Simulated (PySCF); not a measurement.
Isomers of C6H10FPS, one conformer each; single-point electronic energies without zero-point terms and without any empirical dispersion term.

All values: PBE0/pcSseg-1 (PySCF, non-relativistic), each on one gas-phase PBE0-D3(BJ)/def2-SVP geometry that isn't relaxed in the solvent. The solvent is an IEF-PCM continuum (cavity from Bondi-type radii × 1.2). The model holds no explicit solvent molecules, cavitation or dispersion.

```json
{"isomer": "`[P@]1(CC(=C(C)C1)F)(=S)C`", "relative energy, gas (kcal/mol)": "0.0", "dipole (D)": "3.95"}
{"isomer": "`CC[P@@]1(=S)C=C(F)CC1`", "relative energy, gas (kcal/mol)": "4.8", "dipole (D)": "4.85"}
```

**Question.** How do the relative energies look in chloroform (ε = 4.711)?

**Answer.** 
| isomer | relative energy, solvent (kcal/mol) | E(solvent) − E(gas) (kcal/mol) | dipole in solvent (D) |
| --- | --- | --- | --- |
| `[P@]1(CC(=C(C)C1)F)(=S)C` | 0.0 | -6.4 | 5.16 |
| `CC[P@@]1(=S)C=C(F)CC1` | 4.3 | -6.9 | 6.38 |

The order is unchanged. Conformers: `[CH3:1][C:2]1=[C:3]([F:4])[CH2:5][P@:6]([CH3:7])(=[S:8])[CH2:9]1` with C2–C3–C5–P6 -14°, C3–C5–P6–C7 -86°, C5–P6–C9–C2 -20°, C1–C2–C9–P6 -167°; `[CH3:1][CH2:2][P@@:3]1(=[S:4])[CH:5]=[C:6]([F:7])[CH2:8][CH2:9]1` with C1–C2–P3–S4 178°, C2–P3–C5–C6 102°, C5–C6–C8–C9 11°, C6–C8–C9–P3 -14°, C2–P3–C9–C8 -96°. `CC[P@@]1(=S)C=C(F)CC1` gains most from the continuum, and it has the largest gas-phase dipole. The gains span 0.5 kcal/mol, the gas-phase energies 4.8 kcal/mol.

Cost: 4 timed runs behind this (PBE0/pcSseg-1 NMR shielding; inputs of 19 atoms) needed 44 to 52 s of wall time each, on one thread of Arm Neoverse V1 or Arm Neoverse V2. The hosts were shared, so the times are rough.
